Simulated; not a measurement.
Fractional charge and spin in the 6p shell of fermium: the spin-up occupation runs from 2 to 3 and the spin-down occupation from 2 to 3; the fullest corner is Fm2+, [Hg] 5f(up 6, down 6) 6p(up 3, down 3). Calculated with a radial shooting solver on a logarithmic mesh with Libxc functionals: scalar-relativistic Kohn-Sham, PBE, spin-polarised, spherical densities, point nucleus. Energy (eV) minus the two flat planes that join the four corners (they meet along the diagonal where the two added fractions sum to one electron); zero is where a piecewise linear energy would lie.

\begin{tabular}{lrrr}
down \ up & 2 & 2.5 & 3 \\ \hline
2 & 0.000 & -1.613 & 0.000 \\
2.5 & -1.613 & 0.190 & -1.529 \\
3 & 0.000 & -1.529 & 0.000 \\
\end{tabular}

Corners above the fullest one (they belong to Fm3+ and the next ion): (up 3, down 2) 45.631 eV, (up 2, down 3) 45.631 eV, (up 2, down 2) 104.60 eV. With half an added electron in each spin the energy lies 0.190 eV from the planes, and with half an added electron in spin up alone -1.613 eV. The planes are only a guide here: the flat-plane condition holds for ground states with one frontier orbital, while this shell lies below other occupied shells, so the corners above the fullest one are inner-hole states and not the ground states of those ions.

Timing: 6 timed runs behind this took 0.37 to 0.38 s of wall time each (median 0.38 s), on one thread (processor not recorded).
